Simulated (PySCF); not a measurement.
dilithium (Li2), singlet, geometry from GFN2-xTB (such geometries of metal compounds can be far from the true shape); HF/3-21G in PySCF.

A correct input:

Here is a job for PySCF.
```python
from pyscf import gto, scf

mol = gto.M(
    atom='''
Li   -0.00000000   -0.00000000   -1.14955939
Li    0.00000000    0.00000000    1.14955939
''',
    basis='3-21g',
    verbose=4,
)

mf = scf.RHF(mol)
mf.kernel()
mf.analyze()
```

It converges to -14.75889 Eh.

Edit:
```diff
     basis='3-21g',
+    charge=1,
 )
```

**Question.** Predict the outcome of the edited job.

**Answer.** The charge was typed as 1. The program stops before any SCF cycle: `RuntimeError: Electron number 5 and spin 0 are not consistent`.

Edit:
```diff
-Li    0.00000000    0.00000000    1.14955939
+Li    0,00000000    0.00000000    1.14955939
 ''',
```

**Question.** What happens when this is run?

**Answer.** A coordinate of atom 2 has a decimal comma. The run ends without an error, but with the wrong result: -14.55864 Eh against -14.75889 Eh for the correct input (125.7 kcal/mol). Signs: nuclear repulsion 4.14 Eh in place of 2.07 Eh.

Edit:
```diff
     basis='3-21g',
+    unit='Bohr',
 )
```

**Question.** Predict the outcome of the edited job.

**Answer.** unit='Bohr' was typed over coordinates in ångström. The run ends without an error, but with the wrong result: -14.58361 Eh against -14.75889 Eh for the correct input (110.0 kcal/mol). Signs: nuclear repulsion 3.91 Eh in place of 2.07 Eh.

Edit:
```diff
 mf = scf.RHF(mol)
+mf.max_cycle = 3
 mf.kernel()
```

**Question.** What does the program do after this edit?

**Answer.** max_cycle is too small for the SCF. The run doesn't converge: `SCF not converged.`.

Edit:
```diff
     atom='''
-Li   -0.00000000   -0.00000000   -1.14955939
+Li    0.00000000    0.00000000    0.11495594
```

**Question.** Predict the outcome of the edited job.

**Answer.** Atom 1 was placed far too close to atom 2. The run ends without an error, but with the wrong result: -14.50237 Eh against -14.75889 Eh for the correct input (161.0 kcal/mol). Signs: nuclear repulsion 4.60 Eh in place of 2.07 Eh.
